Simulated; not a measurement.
Total energies of Nb(NEt)(OMe)3 (C₅H₁₄NNbO₃) from the program at PBE0-D4/def2-TZVP, gas phase (1 Eh = 27.2114 eV = 2625.5 kJ/mol). The reference geometry is relaxed at r2SCAN-D4/def2-SVP.

| state | geometry | energy (Eh) |
| --- | --- | --- |
| charge 0 singlet | reference | -536.17234 |
| charge 1 doublet | reference | -535.85529 |
| charge -1 doublet | reference | -536.12790 |
| charge 0 triplet | relaxed at r2SCAN-D4/def2-SVP | -536.06753 |
| free Nb atom (sextet) | – | -56.81952 |
| free N atom (quartet) | – | -54.54382 |
| free C atom (triplet) | – | -37.80537 |
| free H atom (doublet) | – | -0.50104 |
| free O atom (triplet) | – | -75.01860 |

In the def2 sets Nb takes a core potential; there is no spin–orbit coupling. Single mean-field runs in def2-TZVP are fitted with def2-universal-jkfit.

Task: Work out the vertical ionisation energy to the doublet.

Result: E(charge 1 doublet) − E(charge 0 singlet) = -535.85529 − (-536.17234) = 0.31705 Eh = 8.63 eV. For comparison, −ε of the highest occupied level is 7.02 eV at this level, 1.61 eV less.

Task: Work out the vertical electron affinity, to the doublet.

Result: E(charge 0 singlet) − E(charge -1 doublet) = -536.17234 − (-536.12790) = -0.04444 Eh = -1.21 eV; negative, so the extra electron isn't bound. The basis lacks diffuse functions, which makes affinities too small.

Task: Give the fundamental gap IE − EA, the Mulliken electronegativity (IE + EA)/2 and the hardness (IE − EA)/2.

Result: From the values in Eh: IE − EA = 0.31705 − (-0.04444) = 0.36149 Eh = 9.84 eV; (IE + EA)/2 = 3.71 eV; (IE − EA)/2 = 4.92 eV. The HOMO–LUMO gap of the same run is 7.03 eV, 2.81 eV smaller than the fundamental gap.

Task: Which of the charge 0 states is lowest, and how far above it are the others?

Result: The singlet. triplet: -536.06753 − (-536.17234) = 0.10481 Eh = 275.2 kJ/mol.

Task: What is the binding energy per atom against free atoms?

Result: Atoms: 1 × (-56.81952) + 1 × (-54.54382) + 5 × (-37.80537) + 14 × (-0.50104) + 3 × (-75.01860) = -532.46055 Eh. Binding: -532.46055 − (-536.17234) = 3.71179 Eh = 101.00 eV, or 4.21 eV for each of 24 atoms (no zero-point energy, no counterpoise term).

At PBE0-D4/def2-TZVP the highest occupied level of the charge -1 doublet lies above zero (up to 2.38 eV). By energy differences it is unbound by 1.21 eV (vertical, against the charge 0 singlet, at PBE0-D4/def2-TZVP) and held by the finite basis.

Timing: 4 timed runs behind this (PBE0-D4/def2-TZVP single point; inputs of 24 atoms) took 4 to 5.5 s of wall time each, on one NVIDIA H100 GPU, with 2 threads of AMD EPYC 7R13. Launch command: `dft run in.yaml --threads 2 --pin off --events-out ev --progress --plain --max-ram 20480MiB --backend cuda --devices 0, --max-vram 18GiB`. The hosts and some GPUs were shared with other jobs. The program was a development build.
